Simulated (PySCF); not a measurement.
Al2(mu-NH2)2(H)4 (Al₂H₈N₂), SMILES [NH2][AlH2].[NH2][AlH2] (of the two monomers; the molecule is their bridged dimer), neutral, multiplicity 1.

Geometry optimised at PBE0-D3(BJ)/def2-SVP. The isomer is the one that the SMILES or the coordinates give; other isomers of the formula were not compared.

Computed with PySCF with B3LYP/def2-TZVP.

Symmetry labels are those of the subgroup D2h that the program uses (full group D2h).

Task: List the valence orbital energies around the gap with their symmetry. (Estimate from the structure and the level; the computed values follow.)

Result: 
```json
[
 {"orbital": "HOMO−7", "symmetry": "Ag", "energy (eV)": "-13.65"},
 {"orbital": "HOMO−6", "symmetry": "B1u", "energy (eV)": "-11.52"},
 {"orbital": "HOMO−5", "symmetry": "B2u", "energy (eV)": "-10.55"},
 {"orbital": "HOMO−4", "symmetry": "B3g", "energy (eV)": "-9.45"},
 {"orbital": "HOMO−3", "symmetry": "Ag", "energy (eV)": "-9.39"},
 {"orbital": "HOMO−2", "symmetry": "B1u", "energy (eV)": "-7.91"},
 {"orbital": "HOMO−1", "symmetry": "B2g", "energy (eV)": "-7.81"},
 {"orbital": "HOMO", "symmetry": "B3u", "energy (eV)": "-7.78"},
 {"orbital": "LUMO", "symmetry": "B2u", "energy (eV)": "-0.48"},
 {"orbital": "LUMO+1", "symmetry": "Ag", "energy (eV)": "0.01"},
 {"orbital": "LUMO+2", "symmetry": "B3g", "energy (eV)": "0.99"},
 {"orbital": "LUMO+3", "symmetry": "Ag", "energy (eV)": "1.24"}
]
```
